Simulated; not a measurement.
Trend from Rf4+ to Hs4+: ionisation energy by Delta-SCF between NIST ground configurations, and size. Method: Dirac Kohn-Sham, PBE, spin-unpolarised, spherical densities, point nucleus; open shells are shared between the two j in proportion to 2j + 1; computed with a radial shooting solver on a logarithmic mesh with Libxc functionals.

Rf4+: configuration [Rn] 5f14; IE (eV) 65.105; NIST (eV) 64; kind theory; -e(HOMO) (eV) 54.390 (5f7/2); r at 0.001 e/bohr^3 (bohr) 3.07
Db4+: configuration [Rn] 5f14 6d1; IE (eV) 43.681; NIST (eV) 43; kind theory; -e(HOMO) (eV) 37.246 (6d5/2); r at 0.001 e/bohr^3 (bohr) 3.28
Sg4+: configuration [Rn] 5f14 6d2; IE (eV) 45.899; NIST (eV) 47.2; kind semi-emp.; -e(HOMO) (eV) 39.220 (6d5/2); r at 0.001 e/bohr^3 (bohr) 3.38
Bh4+: configuration [Rn] 5f14 6d3; IE (eV) 48.095; NIST (eV) 49.0; kind semi-emp.; -e(HOMO) (eV) 41.167 (6d5/2); r at 0.001 e/bohr^3 (bohr) 3.42
Hs4+: configuration [Rn] 5f14 6d4; IE (eV) 50.271; NIST (eV) 51.2; kind semi-emp.; -e(HOMO) (eV) 43.083 (6d5/2); r at 0.001 e/bohr^3 (bohr) 3.43

Reference values: NIST Atomic Spectra Database (exp. = measured, semi-emp. = semi-empirical, theory = theoretical value adopted there). Spin polarisation and multiplet splitting are left out, so open shells lie too high by an amount that depends on their filling. Sharing an open shell by 2j + 1 raises it above the true ground level by a part of the spin-orbit splitting, which enters the differences from NIST.

Beside tabulated values, note that spin-unpolarised runs miss the spin-polarisation part of the exchange energy of open shells.

Timing: 10 timed runs behind this needed 0.21 to 0.26 s of wall time each (median 0.23 s), on one thread (processor not recorded).
